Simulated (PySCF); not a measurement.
Isomers C5H8O4Si:

A. SMILES CO[SiH](C#CC(=O)O)OC
B. `C=C[C@@H]1OC(=O)O[C@@H]1O[SiH3]`
C. SMILES [C@@H]1(OC=O)OCC(=O)C[SiH2]1
D. SMILES C=C[C@@H]1O[SiH2]O[C@H](C=O)O1

Spectrum 1. ¹H NMR (500 MHz, computed): δ 8.11 (s, 1H), 7.12 (m, 1H), 4.80 (m, 1H), 4.62 (m, 1H), 4.31 (m, 1H), 4.30 (m, 1H), 2.82 (m, 1H), 2.28 (m, 1H). ¹³C{¹H} NMR (computed): δ 213.1 (C), 163.1 (CH), 90.9 (CH), 74.6 (CH2), 29.7 (CH2).

Spectrum 2. ¹H NMR (500 MHz, computed): δ 10.01 (d, 1H), 6.09 (m, 1H), 6.07 (m, 1H), 6.05 (m, 1H), 5.85 (m, 1H), 5.63 (m, 1H), 5.37 (m, 1H), 5.18 (m, 1H). ¹³C{¹H} NMR (computed): δ 207.5 (CH), 144.5 (CH), 134.7 (CH2), 98.5 (CH), 98.5 (CH).

Spectrum 3. ¹H NMR (500 MHz, computed): δ 6.37 (br s, 1H), 4.74 (s, 1H), 3.89 (s, 6H). ¹³C{¹H} NMR (computed): δ 157.6 (C), 98.5 (C), 97.4 (C), 50.6 (CH3).

Spectrum 4. ¹H NMR (500 MHz, computed): δ 6.14 (m, 1H), 6.03 (m, 1H), 5.95 (m, 1H), 5.82 (m, 1H), 5.08 (m, 1H), 4.73 (s, 3H). ¹³C{¹H} NMR (computed): δ 157.7 (C), 139.0 (CH), 123.4 (CH2), 97.7 (CH), 85.1 (CH).

Computational details: GIAO PBE0/pcSseg-1 shieldings, GFN2-xTB structure, in PySCF 2.14 (one computed conformer, no relativistic terms, gas phase, rapidly exchanging positions averaged).

References, each an isolated molecule treated in the same way: ¹H and ¹³C vs TMS. Where no couplings were computed, multiplicities follow the n + 1 count of equivalent neighbours, and m marks all less simple cases (inequivalent or close neighbours, rings, F or P nearby). Acid and N–H amide carbonyl carbons lie up to 10 ppm further downfield in solution (hydrogen bonding). Shifts are as computed. Against solution values, carbons near 30 ppm lie about +3 ppm off and those near 130 ppm about +5 ppm. Of 1309 compounds with measured shifts, 239 miss one by over three times the rms of a fit or turn the order of signals round; such compounds aren't used in these exercises. OH and NH positions are gas-phase values without hydrogen bonding to other molecules.

Problem. Which spectrum belongs to which compound?

Solution. 1–C, 2–D, 3–A, 4–B.

- Spectrum 1 (C): 5 ¹³C signals; δC 213.1 is a ketone carbonyl carbon; δC 163.1 is an ester carbonyl carbon.
- Spectrum 2 (D): 5 ¹³C signals; δC 207.5 is an aldehyde carbonyl carbon; δC 144.5 is an alkene CH.
- Spectrum 3 (A): 4 ¹³C signals; δC 157.6 is a carboxylic acid carbon; δC 98.5 is an alkyne carbon.
- Spectrum 4 (B): 5 ¹³C signals; δC 157.7 is a carbonate carbon; δC 139.0 is an alkene CH.

Run times: 4 timed runs behind this (PBE0/pcSseg-1 NMR shielding; inputs of 18 atoms) needed 43 to 83 s of wall time each, on one thread of Arm Neoverse N1 or Arm Neoverse V2. The hosts were shared with other jobs, which can slow a run.
